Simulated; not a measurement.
Consider the redistribution: `CB([SiH3])Cl` + `C#[C][InH2]` → `CB[SiH3]` + `C#[C][InH][Cl]`.

Computed with an electronic-structure code on PBE0-D4/def2-TZVP structures; ΔE is electronic, products minus reactants. CBS: MP2 limit from def2 TZ/QZ plus the TZ coupled-cluster correction, frozen cores. Functionals use def2-TZVPP. Elements past krypton have def2 core potentials. For In outer-core shells are correlated without core-valence functions, which leaves a few kJ/mol of doubt a bond.

```
    level  ΔE (kcal/mol)
revPBE-D4           -2.9
  PBE0-D4           -4.2
 PBE-QIDH           -5.1
     PBE0           -4.7
```

**Question.** What does CCSD(T)/CBS give? (An estimate is asked.)

**Answer.** Computed: -6.1 kcal/mol. The listed levels differ from it by 3.2, 1.9, 1.0, 1.4 kcal/mol.

Largest T1 diagnostic among the species: 0.015.

At CCSD(T), def2-SVP lies +3.4 kcal/mol from the extrapolated value and def2-TZVPP +1.4 kcal/mol. From PBE to PBE0 (25 % exact exchange), in def2-TZVPP and without D4, ΔE moves by −1.0 kcal/mol.

CCSD(T)/CBS has its own doubt, a few kJ/mol and more with outer-core shells, so smaller differences from it don't rank the levels.

Wall times of runs on species here (6 to 10 atoms): revPBE-D4/def2-TZVPP single point (4 runs), 1.1 to 4.1 s each; PBE0-D4/def2-TZVP vibrational analysis (4 runs), 46 s to 7.9 min each. They ran on 2 threads of AMD EPYC 7R13 (where recorded). Some hosts were shared, so the times are rough. The program was a development build.
